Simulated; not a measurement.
Values are calculated unless marked as measured or tabulated.
Polarisability of the radon ion Rn8+, [Xe] 4f14 5d10, at imaginary frequency. Code: a radial shooting solver on a logarithmic mesh with Libxc functionals. Model: scalar-relativistic Kohn-Sham, LB94 model potential, spin-unpolarised, spherical densities, finite nucleus; Fermi nuclear charge, rms radius 5.6915 fm. Response by self-consistent Sternheimer equations with the Hartree and adiabatic LDA kernel, the relativistic mass of each level held fixed and spin-orbit coupling left out.

w (hartree),alpha1(iw) (bohr^3),alpha2(iw) (bohr^5)
0.00266,1.548,2.412
0.0143,1.547,2.412
0.0360,1.547,2.411
0.0697,1.547,2.409
0.118,1.545,2.402
0.186,1.541,2.389
0.280,1.534,2.360
0.413,1.518,2.306
0.605,1.486,2.204
0.892,1.421,2.033
1.35,1.292,1.777
2.12,1.055,1.436
3.59,0.6926,1.003
6.94,0.3134,0.4963
17.5,0.08389,0.1177

Static values: alpha1 = 1.548 bohr^3 (0.2293 angstrom^3; uncoupled 2.385), alpha2 = 2.412 bohr^5, alpha3 = 4.825 bohr^7. C6 = 5.885, C8 = 42.63, triple-dipole C9 = 6.568 atomic units. One-pole (London) frequency 4 C6 / (3 alpha1^2) = 3.277 hartree, against 5.798 for minus the highest occupied eigenvalue.

The calculation behind this needed 0.6 s of wall time on one thread (processor not recorded).
